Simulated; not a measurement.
Born–Oppenheimer molecular dynamics of ClH3Sn (5 atoms, charge 0, multiplicity 1). It starts at the highest image of a converged band, a first-order saddle point between two minima.

Level of theory: RKS CAM-B3LYP-D4/def2-SVP.

```yaml
ensemble: NVE (velocity Verlet)
time_step: 0.5 fs
steps_asked: 200
starting_velocities_drawn_for: 100 K
seed: 2590
```

First frame:

```xyz
5
Properties=species:S:1:pos:R:3
Sn 0.244 0.000 -0.439
Cl 1.315 0.000 2.011
H 1.843 0.000 0.393
H -0.804 1.364 -0.348
H -0.804 -1.364 -0.348
```

Question: What does the run give?

Answer: All steps were run.

* steps done: 200
* time covered: 100 fs
* mean temperature over the second half: 2963 K
* spread of the potential energy over the second half: 72.0 meV per atom
* mean potential energy of the second half above the start: -222.1 meV per atom

The conserved energy stayed within 0.24 meV per atom of its start (net change -0.14 meV per atom), so the integration is sound. The kinetic energy rose, since the run started high on the potential surface and went downhill. A run of 0.1 ps of so small a system gives no equilibrium averages. The orbitals stay closed-shell, which can raise the energy where a bond breaks towards radicals; this wasn't checked here.

Question: What happens to the structure?

Answer: Between its relaxed ends the band would form Cl2–H3 and break Sn1–H3. These pairs go: Cl2–H3 1.70 → 3.50 Å, Sn1–H3 1.80 → 1.76 Å. In the last frame they stand as before the step (other bonds may differ from the relaxed reactants and products). It ends as one piece, ClH3Sn. Pairs count as bonded within 1.25 times the sum of covalent radii (0.12 Å more for H–H). This is one draw of velocities; another would differ in detail.

Question: How do temperature and energy run in time?

Answer: 
```csv
time (fs),T (K),potential energy less start (eV),conserved less start (meV/atom)
0.0,100,0.000,0.00
5.0,142,-0.016,0.03
10.0,698,-0.231,0.06
15.0,2504,-0.932,-0.04
20.0,4129,-1.564,-0.23
25.0,3605,-1.360,-0.11
30.0,2699,-1.008,-0.06
35.0,2221,-0.823,-0.01
40.0,2859,-1.070,-0.13
45.0,3009,-1.129,-0.15
50.0,2087,-0.771,-0.01
55.0,2411,-0.896,-0.03
60.0,3477,-1.310,-0.12
65.0,4045,-1.530,-0.14
70.0,3493,-1.316,-0.13
75.0,1960,-0.721,-0.03
80.0,1292,-0.462,0.06
85.0,2553,-0.951,-0.05
90.0,3983,-1.506,-0.14
95.0,4004,-1.515,-0.18
100.0,2703,-1.010,-0.14
```

Run time: 6.7 min on 1 thread of Arm Neoverse V2 (shared host), peak memory 0.13 GiB.
